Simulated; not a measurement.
```yaml
crystal:
  periodic: [false, false, false]
  atoms:
    - {symbol: C, position_ang: [-0.737949, 0.157056, 3.520752]}
    - {symbol: C, position_ang: [-0.760051, 0.150089, 2.159883]}
    - {symbol: Hf, position_ang: [-0.772610, 0.133905, -0.270973]}
    - {symbol: F, position_ang: [-2.740169, 0.475694, -0.961321]}
    - {symbol: C, position_ang: [0.688075, 1.887857, -1.107343]}
    - {symbol: C, position_ang: [1.517401, 2.863607, -1.568460]}
    - {symbol: C, position_ang: [-0.002075, -2.025707, -1.078342]}
    - {symbol: C, position_ang: [0.442186, -3.232648, -1.523795]}
    - {symbol: H, position_ang: [-0.716546, 0.162784, 4.716123]}
    - {symbol: D, position_ang: [2.247474, 3.719886, -1.972412]}
    - {symbol: H, position_ang: [0.834252, -4.292522, -1.914123]}
basis:
  gaussian: {orbitals: ANO-RCC-VTZP}
hamiltonian: {xc: {name: B97M-V}}
scf: {lower_state_search: full}
output: {forces: true}
```

```sh
$ dft run in.yaml --threads 4 --pin off --events-out ev --progress --plain --max-ram 11315MiB
```

It prints (some lines left out):

```
Error: YAML parse error: error: line 13 column 16: `D` is not an element symbol (H … Og, case-exact)
11 |     - {symbol: C, position_ang: [0.442186, -3.232648, -1.523795]}
12 |     - {symbol: H, position_ang: [-0.716546, 0.162784, 4.716123]}
13 |     - {symbol: D, position_ang: [2.247474, 3.719886, -1.972412]}
14 |     - {symbol: H, position_ang: [0.834252, -4.292522, -1.914123]}
15 | basis:
```

Question: What is wrong with this run?

Answer: An element symbol is wrong. The program refused the input.
